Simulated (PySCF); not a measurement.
Isomers of C4H13PSi2. Level of theory: PBE0-D3(BJ)/def2-SVP geometry optimisation, gas phase (PySCF). Energies are electronic, without zero-point or thermal terms, for one conformer each. No frequencies were run at this level. Point groups hold within 0.08 Å.

Question: Order them by energy at this level, lowest first, and give relative energies in kcal/mol.
A. `[CH3:1][Si@@H:2]1[CH2:3][CH2:4][CH2:5][Si@H:6]1[PH2:7]` with C5–Si6–P7–H -177° and -83°, C1–Si2–C3–C4 -91°, Si2–C3–C4–C5 -53°, C3–C4–C5–Si6 53°, C4–C5–Si6–P7 -145°
B. `[SiH3:1][PH:2][SiH2:3][CH:4]1[CH2:5][CH2:6][CH2:7]1` with Si1–P2–Si3–C4 -75°, P2–Si3–C4–C5 72°, Si3–C4–C5–C6 140°, C4–C5–C6–C7 -18°, C5–C6–C7–C4 18°, Si3–C4–C7–C6 -141°
C. `[PH2:1][SiH2:2][SiH2:3][CH:4]1[CH2:5][CH2:6][CH2:7]1` with H–P1–Si2–Si3 -46° and 48°, P1–Si2–Si3–C4 177°, Si2–Si3–C4–C5 -168°, Si3–C4–C5–C6 99°, C4–C5–C6–C7 17°, C5–C6–C7–C4 -17°, Si3–C4–C7–C6 -100°

Answer: A (0.0), B (29.3), C (34.7).

As drawn, the highest has a four-membered ring, which the lowest lacks.

```
              SMILES       E (Eh)  E rel (kcal/mol)  dipole (D)  point group       A, B, C (MHz)
C[Si@@H]1CCC[Si@H]1P  -1079.66598               0.0        1.47           C1  1956, 969.8, 757.6
 [SiH3]P[SiH2]C1CCC1  -1079.61923              29.3        1.25           C1  2376, 799.6, 652.0
 P[SiH2][SiH2]C1CCC1  -1079.61064              34.7        1.85           C1  4095, 530.2, 511.6
```

Question: How do the relative energies change in single points at PBE0/pcSseg-1 (no added dispersion term) on the same geometries?

Answer: 
```csv
SMILES,PBE0-D3(BJ)/def2-SVP (kcal/mol),PBE0/pcSseg-1 (kcal/mol),shift
C[Si@@H]1CCC[Si@H]1P,0.0,0.0,0.0
[SiH3]P[SiH2]C1CCC1,29.3,30.4,+1.1
P[SiH2][SiH2]C1CCC1,34.7,34.9,+0.2
```

Each column counts from its own lowest isomer. The order is unchanged; the largest shift is 1.1 kcal/mol.

Wall-clock times with 20 atoms in the input: PBE0/pcSseg-1 NMR shielding (3 runs), 32 s to 2.3 min each; PBE0-D3(BJ)/def2-SVP geometry optimisation (3 runs), 2.1 to 9.7 min each. They ran on one thread of Intel Xeon Platinum 8259CL or Intel Xeon at 2.5 GHz (where recorded). Each time covers all that its run computed. Some hosts were shared with other jobs, which can slow a run.
